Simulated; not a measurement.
A set of 12 reactions (group exchange), with CCSD(T)/CBS values in kJ/mol:

| reaction | ΔE |
| --- | --- |
| `[SiH3][SiH]1NCS1` + CH₄ → `C[SiH]1NCS1` + SiH₄ | -8.0 |
| `C=C[Se][SiH2]O` + `C=CC` → `C=CC[Se]C=C` + `O[SiH3]` | 106.6 |
| `CB1C=N1` + `NCSS` → `NCB1C=N1` + `CSS` | 37.0 |
| `O[Si](O)(O)O` + `C[O][Ti]([O]C)([O]C)[O]C` → `C[O][Ti]([O]C)([O]C)[O][Si](O)(O)O` + CH₃OH | -22.7 |
| `O[SiH2][BH][ZnH]` + CH₄ → `CB[SiH2]O` + `[ZnH2]` | -0.8 |
| `[NH2][Al]([OH])[F]` + `C=C(N)CBr` → `[OH][Al]([F])[Br]` + `C=C(N)CN` | -48.3 |
| `C=C[Se][SiH2]O` + SiH₄ → `O[SiH2][Se][SiH3]` + `C=C` | -102.9 |
| `C=[CH][SnH2][CH3]` + `CCOC(O)F` → `CC[O][SnH2][CH3]` + `C=CC(O)F` | -43.2 |
| `F[SiH2][SiH2]S` + GeH₄ → `S[SiH2][SiH2][GeH3]` + H–F | 89.9 |
| `[CH3][Al]([F])[CH2]F` + CH₄ → `[CH3][Al]([CH3])[F]` + `CF` | -18.7 |
| `F[SiH](F)S` + CH₄ → `C[SiH](F)S` + H–F | 142.5 |
| `CC(C)CC(=O)O` + `CC(C)=O` → `CC(=O)CC(=O)CC(C)C` + H₂O | 40.9 |

Gas-phase electronic energies from the program, PBE0-D4/def2-TZVP geometries. CCSD(T)/CBS is the MP2 limit (def2-TZVPP, def2-QZVPP) plus CCSD(T) − MP2 in def2-TZVPP, frozen cores. This one scheme is used for every species. Functionals use def2-TZVPP. B3LYP here is the variant with VWN-RPA as its local correlation; programs differ in this. Elements past krypton have def2 core potentials. For Br, Ge, Se, Sn, Ti outer-core shells are correlated without core-valence functions, which leaves a few kJ/mol of doubt a bond. Scalar relativity is left out up to krypton. One conformer a species, not always the lowest.

Give the mean, mean absolute and largest difference (level minus CCSD(T)/CBS, kJ/mol) for: r2SCAN-D4, PBE0-D4, B3LYP-D4, ωB97X-V, ωB97M-V, B2PLYP, PBE0, B3LYP, HF/def2-TZVPP, MP2/def2-TZVPP, CCSD(T)/def2-TZVPP, SCS-MP2/def2-QZVPP, MP2/CBS(def2), CCSD/CBS(def2). (An estimate is asked.)

Computed: 
```
             level  mean  mean absolute  largest
         r2SCAN-D4   3.8            5.2     14.7
           PBE0-D4   0.9            5.6     11.2
          B3LYP-D4   3.4            4.3     10.5
           ωB97X-V   2.2            4.8     14.2
           ωB97M-V   1.8            4.9     11.8
            B2PLYP   4.2            5.3     16.3
              PBE0   2.5            5.6     19.5
             B3LYP   5.9            7.2     23.8
     HF/def2-TZVPP   4.6           13.1     40.9
    MP2/def2-TZVPP   0.4            3.4      6.7
CCSD(T)/def2-TZVPP   1.1            2.9      8.3
SCS-MP2/def2-QZVPP   0.9            4.0     12.8
     MP2/CBS(def2)  -0.8            2.0     -4.8
    CCSD/CBS(def2)   0.1            1.9      5.2
```

The largest T1 diagnostic in the set is 0.021, for `C[O][Ti]([O]C)([O]C)[O]C` (customary mark 0.02).

CCSD(T)/CBS is a level of theory with its own doubt, and the functionals carry their triple-zeta basis error, so these figures describe this set and don't rank the functionals.

Wall times of runs on species here (2 to 24 atoms): PBE0-D4/def2-TZVPP single point (42 runs), 0.15 to 16 s each on 2 to 11 threads, plus one NVIDIA H100 GPU for 7 of the runs; r2SCAN-D4/def2-TZVPP single point (42 runs), 0.45 to 20 s each on 2 to 11 threads, plus one NVIDIA H100 GPU for 7 of the runs; wB97X-V/def2-TZVPP single point (42 runs), 0.4 to 22 s each on 2 to 11 threads, plus one NVIDIA H100 GPU for 7 of the runs; CCSD(T)/def2-QZVPP single point (10 runs), 0.75 to 87 s each on 2 threads, plus one NVIDIA H100 GPU for 3 of the runs; PBE0-D4/def2-TZVP relaxation (41 runs), 0.76 to 87 s each on 2 to 11 threads, plus one NVIDIA H100 GPU for 7 of the runs; PBE0-D4/def2-TZVP vibrational analysis (26 runs), 0.8 s to 5.9 min each on 2 to 4 threads. They ran on various AMD EPYC, Arm Neoverse and Intel Xeon processors (where recorded). Some hosts and some GPUs were shared, so the times are rough. The program was a development build.
